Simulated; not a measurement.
Isolated molecules relaxed with PBE0-D4/def2-TZVP; ΔE leaves out vibrations. CCSD(T)/CBS is the MP2 limit (def2-TZVPP, def2-QZVPP) plus CCSD(T) − MP2 in def2-TZVPP, frozen cores. This one scheme is used for every species. Each species was taken in one conformer, which may not be the lowest.

Reaction (ligand exchange at the Si–S bond): `C#C[SiH2]S` + NH₃ → `C#C[SiH2]N` + H₂S

| species | CCSD(T)/CBS(def2) energy (Eh) |
| --- | --- |
| `C#C[SiH2]S` | -765.33192 |
| NH₃ | -56.50880 |
| `C#C[SiH2]N` | -422.86577 |
| H₂S | -398.97279 |

**Question.** Work out ΔE.

**Answer.** ΔE = (-422.86577) + (-398.97279) − (-765.33192) − (-56.50880) = 0.00216 Eh = +0.06 eV.

Largest T1 diagnostic among the species: 0.012.

Leaving LDA and LC-ωPBE aside and taking each functional with its dispersion term where it has one, the values, not all of them listed here, spread over 0.16 eV, from CAM-B3LYP-D4 to revPBE-D4. LDA lies −0.06 eV from PBE without D4. At CCSD(T), def2-SVP lies −0.06 eV from the extrapolated value and def2-TZVPP −0.03 eV. In def2-TZVPP, CCSD(T) changes the Hartree–Fock value by +0.09 eV (the triples alone add +0.02 eV) and MP2 changes it by +0.12 eV.

Wall-clock times of runs on species here (3 to 9 atoms): revPBE-D4/def2-TZVPP single point (4 runs), 0.15 to 2.9 s each; PBE0-D4/def2-TZVP vibrational analysis (4 runs), 2.9 s to 2.8 min each. They ran on 2 threads of various AMD EPYC, Arm Neoverse and Intel Xeon processors (where recorded). Some hosts were shared, so the times are rough. The program was a development build.
